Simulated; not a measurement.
Hf, 72 electrons, occupied as [Xe] 4f14 5d1 6s2 7s1 (not the ground configuration).

Calculated with a radial shooting solver on a logarithmic mesh with Libxc functionals: Dirac Kohn-Sham, PBE, spin-unpolarised, spherical densities, point nucleus; open shells fill j = l - 1/2 first.

Energy parts (hartree):
part                       energy
total                 -15097.5490
kinetic                16892.0845
electron-nucleus      -37589.4248
Hartree                 5909.2799
exchange-correlation    -309.4886

Orbitals (lengths in bohr, moments of r in powers of bohr; r(90%) holds 90 % of the orbital's charge):
| orbital | occ. | eigenvalue (hartree) | <r^4> | <r> | r(90%) |
|---|---|---|---|---|---|
| 1s1/2 | 2 | -2396.309 | 6.619e-07 | 0.01898 | 0.0345 |
| 2s1/2 | 2 | -409.7169 | 0.0001002 | 0.07976 | 0.125 |
| 2p1/2 | 2 | -391.2806 | 0.00006068 | 0.06612 | 0.110 |
| 2p3/2 | 4 | -347.4771 | 0.00008643 | 0.07385 | 0.120 |
| 3s1/2 | 2 | -93.51054 | 0.003730 | 0.2081 | 0.306 |
| 3p1/2 | 2 | -85.34597 | 0.003311 | 0.1981 | 0.298 |
| 3p3/2 | 4 | -75.95848 | 0.004305 | 0.2125 | 0.318 |
| 3d3/2 | 4 | -62.15692 | 0.002955 | 0.1863 | 0.290 |
| 3d5/2 | 6 | -60.10980 | 0.003202 | 0.1908 | 0.296 |
| 4s1/2 | 2 | -19.00548 | 0.08929 | 0.4681 | 0.673 |
| 4p1/2 | 2 | -15.66175 | 0.09864 | 0.4746 | 0.691 |
| 4p3/2 | 4 | -13.51399 | 0.1288 | 0.5075 | 0.739 |
| 4d3/2 | 4 | -8.02363 | 0.1714 | 0.5286 | 0.794 |
| 4d5/2 | 6 | -7.63041 | 0.1868 | 0.5401 | 0.812 |
| 5s1/2 | 2 | -2.66703 | 3.104 | 1.134 | 1.63 |
| 5p1/2 | 2 | -1.71865 | 5.060 | 1.261 | 1.85 |
| 5p3/2 | 4 | -1.43007 | 7.065 | 1.368 | 2.01 |
| 4f5/2 | 6 | -0.86207 | 0.8948 | 0.6694 | 1.13 |
| 4f7/2 | 8 | -0.79794 | 0.9862 | 0.6819 | 1.16 |
| 6s1/2 | 2 | -0.31128 | 193.9 | 3.152 | 4.59 |
| 5d3/2 | 1 | -0.27664 | 59.91 | 2.148 | 3.41 |
| 5d5/2 | 0 | -0.25616 | 69.50 | 2.225 | 3.54 |
| 7s1/2 | 1 | -0.05303 | 10540 | 8.807 | 12.5 |

The highest occupied level is 7s1/2 at -1.443 eV. The configuration is held as typed, so some empty levels lie below it. Summed over all electrons, <r^2> = 143.7 bohr^2, which gives a Langevin (diamagnetic) susceptibility term of -114 x 10^-6 cm^3/mol.

Cost: the calculation behind this took 0.2 s (wall time) on one thread (processor not recorded).
